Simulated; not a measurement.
Born–Oppenheimer molecular dynamics of CH₈AlAs (11 atoms, charge 0, multiplicity 1). It starts at the highest image of a converged band, a first-order saddle point between two minima.

The calculation used RKS PBE-D4/def2-SVP.

```json
{
 "ensemble": "NVE (velocity Verlet)",
 "time step": "0.5 fs",
 "steps asked": "200",
 "starting velocities drawn for": "100 K",
 "seed": "7833"
}
```

Frames 1 fs apart, positions in Å, forces in eV/Å.

Velocities at 45 fs (Å/ps):

```
Al -2.06 -8.13 1.59
C 0.41 -10.14 -0.81
H -6.42 -21.46 -18.52
H -9.19 -20.59 -7.20
H 11.56 45.38 -17.07
As 0.60 5.09 -0.06
H 6.04 -16.54 14.30
H -3.17 -16.15 -3.06
H -21.95 2.60 4.25
H 14.67 0.47 3.29
H 14.36 -13.40 -4.78
```

```xyz
11
Properties=species:S:1:pos:R:3:forces:R:3 time_fs=45 energy_less_start_eV=-0.456 T=492
Al -0.836 -0.581 -0.312 -0.70 0.03 -0.27
C 0.834 -1.336 0.345 0.39 0.07 0.15
H -1.145 -0.429 -1.899 0.01 -0.25 0.09
H -2.030 -0.124 0.667 -0.02 -0.25 0.04
H 1.229 1.048 -0.193 -0.76 0.88 -0.14
As 0.172 2.263 -0.255 0.86 -0.21 0.25
H 1.609 -1.011 -0.386 0.13 -0.05 0.20
H 1.016 -0.835 1.326 0.20 -0.16 -0.16
H 0.985 -2.423 0.488 -0.25 -0.09 -0.01
H -0.323 1.944 1.171 0.02 0.04 -0.12
H -0.928 1.406 -0.938 0.12 0.00 -0.03
11
Properties=species:S:1:pos:R:3:forces:R:3 time_fs=46 energy_less_start_eV=-0.506 T=534
Al -0.838 -0.589 -0.310 -0.67 0.01 -0.50
C 0.834 -1.346 0.344 0.12 0.43 0.13
H -1.151 -0.452 -1.917 0.05 -0.24 0.29
H -2.040 -0.146 0.660 -0.03 -0.22 0.07
H 1.237 1.097 -0.210 -0.53 0.58 -0.09
As 0.173 2.268 -0.255 0.62 0.02 0.18
H 1.616 -1.028 -0.371 0.26 0.00 0.02
H 1.014 -0.852 1.323 0.22 -0.06 0.01
H 0.962 -2.422 0.493 -0.18 -0.54 0.02
H -0.308 1.944 1.173 0.01 0.01 -0.11
H -0.913 1.392 -0.943 0.13 0.01 -0.01
11
Properties=species:S:1:pos:R:3:forces:R:3 time_fs=47 energy_less_start_eV=-0.538 T=562
Al -0.840 -0.597 -0.309 -0.62 -0.02 -0.68
C 0.835 -1.356 0.344 -0.10 0.65 0.09
H -1.157 -0.476 -1.932 0.08 -0.21 0.44
H -2.049 -0.170 0.654 -0.05 -0.19 0.09
H 1.240 1.152 -0.229 -0.17 0.18 -0.05
As 0.174 2.273 -0.255 0.26 0.36 0.10
H 1.625 -1.044 -0.355 0.37 0.02 -0.13
H 1.014 -0.869 1.319 0.23 0.04 0.19
H 0.937 -2.425 0.497 -0.13 -0.83 0.03
H -0.293 1.945 1.175 0.00 -0.03 -0.10
H -0.897 1.379 -0.948 0.13 0.02 0.01
11
Properties=species:S:1:pos:R:3:forces:R:3 time_fs=48 energy_less_start_eV=-0.553 T=575
Al -0.843 -0.605 -0.308 -0.56 -0.05 -0.81
C 0.835 -1.365 0.343 -0.19 0.63 0.06
H -1.162 -0.503 -1.943 0.10 -0.18 0.55
H -2.059 -0.196 0.648 -0.06 -0.16 0.12
H 1.242 1.208 -0.248 0.28 -0.28 -0.02
As 0.175 2.279 -0.255 -0.19 0.78 0.03
H 1.638 -1.061 -0.341 0.39 0.00 -0.20
H 1.016 -0.886 1.317 0.22 0.10 0.33
H 0.911 -2.437 0.502 -0.10 -0.80 0.00
H -0.279 1.945 1.176 -0.01 -0.06 -0.07
H -0.879 1.366 -0.952 0.13 0.02 0.03
11
Properties=species:S:1:pos:R:3:forces:R:3 time_fs=49 energy_less_start_eV=-0.554 T=577
Al -0.846 -0.614 -0.307 -0.50 -0.08 -0.88
C 0.836 -1.374 0.343 -0.16 0.40 0.08
H -1.166 -0.532 -1.949 0.11 -0.15 0.60
H -2.070 -0.223 0.644 -0.06 -0.13 0.14
H 1.246 1.262 -0.267 0.75 -0.73 0.00
As 0.175 2.284 -0.255 -0.66 1.20 -0.04
H 1.655 -1.077 -0.329 0.31 -0.06 -0.20
H 1.020 -0.902 1.319 0.20 0.11 0.38
H 0.884 -2.455 0.506 -0.08 -0.49 -0.07
H -0.264 1.945 1.176 -0.02 -0.10 -0.03
H -0.861 1.353 -0.957 0.11 0.03 0.04
11
Properties=species:S:1:pos:R:3:forces:R:3 time_fs=50 energy_less_start_eV=-0.552 T=575
Al -0.849 -0.622 -0.306 -0.44 -0.11 -0.90
C 0.836 -1.382 0.342 -0.04 0.09 0.16
H -1.169 -0.562 -1.949 0.11 -0.11 0.60
H -2.081 -0.252 0.641 -0.05 -0.11 0.14
H 1.258 1.309 -0.286 1.11 -1.03 0.01
As 0.176 2.289 -0.255 -1.02 1.48 -0.09
H 1.674 -1.095 -0.319 0.14 -0.15 -0.12
H 1.026 -0.917 1.324 0.16 0.06 0.31
H 0.857 -2.479 0.510 -0.05 -0.02 -0.16
H -0.249 1.944 1.176 -0.02 -0.14 0.00
H -0.841 1.341 -0.961 0.10 0.02 0.05
11
Properties=species:S:1:pos:R:3:forces:R:3 time_fs=51 energy_less_start_eV=-0.560 T=582
Al -0.852 -0.630 -0.306 -0.37 -0.14 -0.84
C 0.836 -1.391 0.342 0.12 -0.16 0.29
H -1.171 -0.593 -1.943 0.10 -0.08 0.54
H -2.093 -0.281 0.639 -0.03 -0.09 0.14
H 1.280 1.346 -0.306 1.21 -1.08 0.01
As 0.177 2.295 -0.255 -1.12 1.54 -0.13
H 1.695 -1.113 -0.310 -0.07 -0.24 -0.02
H 1.034 -0.931 1.331 0.10 -0.03 0.15
H 0.828 -2.502 0.513 0.00 0.43 -0.23
H -0.235 1.942 1.175 -0.02 -0.18 0.03
H -0.820 1.328 -0.965 0.08 0.01 0.05
11
Properties=species:S:1:pos:R:3:forces:R:3 time_fs=52 energy_less_start_eV=-0.586 T=604
Al -0.855 -0.638 -0.306 -0.29 -0.18 -0.73
C 0.837 -1.399 0.342 0.27 -0.28 0.44
H -1.173 -0.625 -1.932 0.08 -0.04 0.43
H -2.105 -0.312 0.639 0.00 -0.06 0.13
H 1.313 1.373 -0.325 1.00 -0.88 0.03
As 0.177 2.301 -0.255 -0.92 1.35 -0.17
H 1.715 -1.134 -0.301 -0.27 -0.30 0.07
H 1.042 -0.946 1.341 0.03 -0.12 -0.03
H 0.800 -2.522 0.513 0.07 0.74 -0.27
H -0.221 1.938 1.175 -0.01 -0.21 0.05
H -0.799 1.316 -0.968 0.05 0.00 0.05
11
Properties=species:S:1:pos:R:3:forces:R:3 time_fs=53 energy_less_start_eV=-0.619 T=632
Al -0.859 -0.647 -0.306 -0.21 -0.21 -0.56
C 0.837 -1.408 0.342 0.34 -0.27 0.57
H -1.173 -0.657 -1.917 0.05 -0.01 0.28
H -2.117 -0.343 0.640 0.04 -0.04 0.11
H 1.355 1.391 -0.344 0.56 -0.51 0.08
As 0.177 2.307 -0.255 -0.50 1.00 -0.22
H 1.732 -1.157 -0.291 -0.42 -0.33 0.11
H 1.051 -0.962 1.349 -0.04 -0.20 -0.20
H 0.773 -2.534 0.511 0.13 0.84 -0.28
H -0.206 1.931 1.176 0.00 -0.24 0.05
H -0.777 1.304 -0.971 0.03 -0.02 0.05
11
Properties=species:S:1:pos:R:3:forces:R:3 time_fs=54 energy_less_start_eV=-0.642 T=652
Al -0.862 -0.655 -0.307 -0.12 -0.24 -0.34
C 0.838 -1.417 0.343 0.34 -0.13 0.65
H -1.173 -0.690 -1.900 0.01 0.02 0.09
H -2.129 -0.374 0.642 0.08 -0.02 0.09
H 1.403 1.405 -0.362 0.03 -0.12 0.13
As 0.177 2.313 -0.256 0.00 0.61 -0.26
H 1.746 -1.184 -0.280 -0.47 -0.32 0.09
H 1.059 -0.980 1.357 -0.09 -0.24 -0.29
H 0.746 -2.539 0.506 0.17 0.74 -0.25
H -0.192 1.923 1.177 0.02 -0.26 0.04
H -0.755 1.291 -0.974 0.01 -0.04 0.05
11
Properties=species:S:1:pos:R:3:forces:R:3 time_fs=55 energy_less_start_eV=-0.645 T=654
Al -0.866 -0.663 -0.308 -0.02 -0.28 -0.09
C 0.839 -1.426 0.344 0.24 0.11 0.66
H -1.173 -0.722 -1.882 -0.04 0.04 -0.13
H -2.139 -0.406 0.645 0.13 0.00 0.07
H 1.452 1.418 -0.378 -0.45 0.21 0.19
As 0.178 2.319 -0.256 0.46 0.27 -0.28
H 1.755 -1.214 -0.269 -0.43 -0.26 0.01
H 1.067 -1.000 1.361 -0.11 -0.23 -0.29
H 0.722 -2.537 0.498 0.18 0.44 -0.19
H -0.178 1.912 1.178 0.04 -0.26 0.01
H -0.733 1.278 -0.975 0.00 -0.04 0.05
11
Properties=species:S:1:pos:R:3:forces:R:3 time_fs=56 energy_less_start_eV=-0.625 T=638
Al -0.869 -0.672 -0.308 0.08 -0.30 0.16
C 0.840 -1.435 0.345 0.07 0.41 0.61
H -1.173 -0.753 -1.865 -0.08 0.05 -0.34
H -2.149 -0.438 0.649 0.17 0.02 0.04
H 1.496 1.432 -0.393 -0.82 0.45 0.23
As 0.178 2.325 -0.256 0.80 0.01 -0.28
H 1.760 -1.246 -0.257 -0.30 -0.18 -0.12
H 1.073 -1.022 1.363 -0.11 -0.17 -0.19
H 0.699 -2.530 0.489 0.15 0.02 -0.11
H -0.163 1.899 1.179 0.06 -0.25 -0.04
H -0.710 1.265 -0.977 -0.01 -0.04 0.05
```

Of the whole run (100 fs, mean temperature of the second half 559 K): The conserved energy stayed within 0.06 meV per atom of its start (net change -0.0079 meV per atom), so the integration is sound. The kinetic energy rose, since the run started high on the potential surface and went downhill. It ends in pieces (AsH3 + CH5Al), so much of that is their flight and rotation, not heat. A run of 0.1 ps of so small a system gives no equilibrium averages. The orbitals stay closed-shell, which can raise the energy where a bond breaks towards radicals; this wasn't checked here.

Run time: 3.6 min on 2 threads of Intel(R) Xeon(R) Platinum 8488C (Sapphire Rapids), with other jobs on the host, peak memory 0.16 GiB.
